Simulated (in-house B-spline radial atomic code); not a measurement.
Binding energies in the einsteinium ion Es³⁺

NIST's tabulated ground configuration is [Rn] 5f10; each binding energy is the energy of the ion with one electron taken from that subshell, relaxed, less that of the parent. Method: Dirac-Hartree-Fock, average of configuration, Fermi nucleus of rms radius 5.85048 fm. Calculated with a radial B-spline atomic code at the basis-set limit. Energies include first-order Breit, QED and recoil terms.

```tsv
subshell	X-ray name	binding energy (eV)	-ε (eV)	relaxation (eV)
1s	K	138430	139498.6	112.9
2s	L1	26829.5	27036.0	68.0
2p1/2	L2	25901.7	26116.2	74.4
2p3/2	L3	20420.2	20561.6	66.7
3s	M1	7026.2	7095.8	39.5
3p1/2	M2	6604.3	6675.2	41.3
3d3/2	M4	4656.7	4708.7	41.1
3d5/2	M5	4408.3	4455.7	39.7
4s	N1	1926.3	1953.5	19.5
4p1/2	N2	1731.1	1758.1	19.8
4p3/2	N3	1377.6	1398.3	17.5
4d3/2	N4	1070.7	1090.6	18.0
4d5/2	N5	1007.6	1026.0	17.3
5s	O1	476.3	486.7	8.5
5p1/2	O2	394.7	404.5	8.1
5p3/2	O3	305.6	313.0	6.8
5d3/2	O4	184	190.1	5.9
5d5/2	O5	170.6	176.1	5.5
6s	P1	96.4	98.37	1.59
6p1/2	P2	69.49	71.11	1.34
6p3/2	P3	53.94	54.84	0.82
5f	-	38.55	41.44	3.05
```

Relaxation = -ε minus the binding energy without Breit, QED and recoil terms.

Emission lines follow as differences of binding energies, with λ = 12398.42 eV·Å / E:

```tsv
line	holes	energy (eV)	wavelength (Å)
K-L3	1s → 2p3/2	118009.4	0.10506
K-L2	1s → 2p1/2	112527.9	0.11018
L3-M5	2p3/2 → 3d5/2	16011.9	0.77433
L2-M4	2p1/2 → 3d3/2	21245.0	0.58359
L3-M1	2p3/2 → 3s	13394.0	0.92567
L2-N4	2p1/2 → 4d3/2	24831.0	0.49931
```

(1) What screening constant σ does Moseley's law, E = (3/4)·13.6057 eV·(Z - σ)², need for K-L3?

Moseley's non-relativistic formula needs a falling, then negative, screening constant for heavy elements, because relativity binds the 1s electron more strongly than the formula allows.

(2) What does it cost to remove two 5p3/2 electrons?

(3) What does it cost to remove both a 4p3/2 and a 5s electron?

Results:

(1) σ = -8.54.

(2) 633.22 eV, which is 22.06 eV more than the two single binding energies together.

(3) 1881.6 eV, which is 27.69 eV more than the two single binding energies together.

Timing: 38 timed runs behind this took 1.4 to 1.9 s of wall time each (median 1.6 s), on one thread (processor not recorded).
